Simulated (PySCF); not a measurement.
C4H5 (SMILES [CH-]1[C@@H]2C[C@H]12), charge -1, singlet, geometry from GFN2-xTB; M062X/6-31G, IEF-PCM(tetrahydrofuran) in PySCF.

PySCF was given this input:
```python
from pyscf import gto, scf, dft, solvent

mol = gto.Mole()
mol.atom = '''
    C    -0.01348128    1.18155902    0.44895058
    C     0.00640291   -1.09047136    0.32460397
    C     0.75400431    0.06221722   -0.26521490
    C    -0.75049844    0.04972316   -0.27751056
    H    -0.01520664    2.09591209   -0.26903994
    H    -0.00145211   -1.21255464    1.40980063
    H     0.01870869   -2.05397794   -0.20208349
    H     1.39180994   -0.01229614   -1.15053042
    H    -1.37242485   -0.03525157   -1.17312134
'''
mol.basis = '6-31g'
mol.charge = -1
mol.verbose = 4
mol.build()

mf = dft.RKS(mol)
mf.xc = 'm062x'
mf = mf.PCM()
mf.with_solvent.method = 'IEF-PCM'
mf.with_solvent.eps = 7.4257
mf.kernel()
```

What the program printed (banner, timings and long lists left out):

```
PySCF version 2.14.0

[INPUT] verbose = 4
[INPUT] num. atoms = 9
[INPUT] num. electrons = 30
[INPUT] charge = -1
[INPUT] spin (= nelec alpha-beta = 2S) = 0
[INPUT] symmetry False subgroup None
[INPUT] Mole.unit = angstrom
[INPUT] Symbol           X                Y                Z      unit          X                Y                Z       unit  Magmom
[INPUT]  1 C     -0.013481280000   1.181559020000   0.448950580000 AA   -0.025475927009   2.232822947809   0.848393639665 Bohr   0.0
[INPUT]  2 C      0.006402910000  -1.090471360000   0.324603970000 AA    0.012099746300  -2.060692217082   0.613412602247 Bohr   0.0
[INPUT]  3 C      0.754004310000   0.062217220000  -0.265214900000 AA    1.424861642642   0.117573506032  -0.501183525154 Bohr   0.0
[INPUT]  4 C     -0.750498440000   0.049723160000  -0.277510560000 AA   -1.418236508513   0.093963154448  -0.524418955075 Bohr   0.0
[INPUT]  5 H     -0.015206640000   2.095912090000  -0.269039940000 AA   -0.028736384875   3.960699831265  -0.508411803169 Bohr   0.0
[INPUT]  6 H     -0.001452110000  -1.212554640000   1.409800630000 AA   -0.002744090203  -2.291396180671   2.664137080939 Bohr   0.0
[INPUT]  7 H      0.018708690000  -2.053977940000  -0.202083490000 AA    0.035354300249  -3.881455772498  -0.381882450396 Bohr   0.0
[INPUT]  8 H      1.391809940000  -0.012296140000  -1.150530420000 AA    2.630139604047  -0.023236336989  -2.174187391781 Bohr   0.0
[INPUT]  9 H     -1.372424850000  -0.035251570000  -1.173121340000 AA   -2.593507093047  -0.066615812761  -2.216878043483 Bohr   0.0

nuclear repulsion = 107.460293519254
number of shells = 30
number of NR pGTOs = 108
number of NR cGTOs = 46
basis = 6-31g
ecp = {}

******** <class 'pyscf.solvent._attach_solvent.PCMRKS'> ********
method = PCMRKS
initial guess = minao
damping factor = 0
level_shift factor = 0
DIIS = <class 'pyscf.scf.diis.CDIIS'>
diis_start_cycle = 1
diis_space = 8
diis_damp = 0
SCF conv_tol = 1e-09
SCF conv_tol_grad = None
SCF max_cycles = 50
direct_scf = True
direct_scf_tol = 1e-13
XC library pyscf.dft.libxc version 7.1.2
    S. Lehtola, C. Steigemann, M. J. T. Oliveira, and M. A. L. Marques,  SoftwareX 7, 1–5 (2018)
XC functionals = m062x
    Y. Zhao and D. G. Truhlar,  Theor. Chem. Acc. 120, 215 (2008)
    Y. Zhao and D. G. Truhlar,  Theor. Chem. Acc. 120, 215 (2008)
radial grids:
    Treutler-Ahlrichs [JCP 102, 346 (1995); DOI:10.1063/1.469408] (M4) radial grids

becke partition: Becke, JCP 88, 2547 (1988); DOI:10.1063/1.454033
pruning grids: <function nwchem_prune>
grids dens level: 3
symmetrized grids: False
atomic radii adjust function: <function treutler_atomic_radii_adjust>
small_rho_cutoff = 0
******** <class 'pyscf.solvent.pcm.PCM'> (In testing) ********

WARN: PCM is an experimental feature. It is still in testing.
Features and APIs may be changed in the future.

lebedev_order = 29 (302 grids per sphere)
eps = 7.4257
frozen = False
Set gradient conv threshold to 3.16228e-05
Initial guess from minao.
tot grids = 105512
PCM E_diel = -0.000197339112641847
Solvent Energy = -0.000197339112641847
init E= -155.962423522733
  HOMO = -0.170677340412463  LUMO = 0.062051438207833  gap/eV = 6.33287
PCM E_diel = -0.108390868882645
Solvent Energy = -0.108390868882645
cycle= 1 E= -155.156210983598  delta_E= 0.806  |g|= 0.392  |ddm|= 2.96
  HOMO = -0.0344632082577976  LUMO = 0.209419669319111  gap/eV = 6.63639
PCM E_diel = -0.0909816807785184
Solvent Energy = -0.0909816807785184
cycle= 2 E= -155.175017628691  delta_E= -0.0188  |g|= 0.336  |ddm|= 1.39
  HOMO = -0.112386408322697  LUMO = 0.188723721994633  gap/eV = 8.19362
PCM E_diel = -0.0976169863144155
Solvent Energy = -0.0976169863144155
cycle= 3 E= -155.207782486623  delta_E= -0.0328  |g|= 0.0222  |ddm|= 0.563
  HOMO = -0.112461980865311  LUMO = 0.188855932156015  gap/eV = 8.19928
PCM E_diel = -0.0973897676687552
Solvent Energy = -0.0973897676687552
cycle= 4 E= -155.207978331392  delta_E= -0.000196  |g|= 0.00923  |ddm|= 0.0704
  HOMO = -0.112781040209424  LUMO = 0.189313319504375  gap/eV = 8.22041
PCM E_diel = -0.0974788677073375
Solvent Energy = -0.0974788677073375
cycle= 5 E= -155.208003175669  delta_E= -2.48e-05  |g|= 0.00286  |ddm|= 0.0211
  HOMO = -0.112665938000428  LUMO = 0.189162839578193  gap/eV = 8.21318
PCM E_diel = -0.0974909074193396
Solvent Energy = -0.0974909074193396
cycle= 6 E= -155.208006608138  delta_E= -3.43e-06  |g|= 0.000355  |ddm|= 0.0118
  HOMO = -0.11262307577123  LUMO = 0.18921336942898  gap/eV = 8.21339
PCM E_diel = -0.0975036829308426
Solvent Energy = -0.0975036829308426
cycle= 7 E= -155.208006760021  delta_E= -1.52e-07  |g|= 0.000136  |ddm|= 0.00415
  HOMO = -0.11262237680789  LUMO = 0.189212154976378  gap/eV = 8.21334
PCM E_diel = -0.0975044442244457
Solvent Energy = -0.0975044442244457
cycle= 8 E= -155.208006766807  delta_E= -6.79e-09  |g|= 4.57e-05  |ddm|= 0.000554
  HOMO = -0.112621722756161  LUMO = 0.189212577610747  gap/eV = 8.21333
PCM E_diel = -0.0975046290439222
Solvent Energy = -0.0975046290439222
cycle= 9 E= -155.208006767672  delta_E= -8.64e-10  |g|= 6.03e-06  |ddm|= 0.000219
  HOMO = -0.11262183802187  LUMO = 0.189212238184942  gap/eV = 8.21332
PCM E_diel = -0.0975046297638568
Solvent Energy = -0.0975046297638568
Extra cycle  E= -155.208006767705  delta_E= -3.34e-11  |g|= 3.68e-06  |ddm|= 4.29e-05
converged SCF energy = -155.208006767705
```
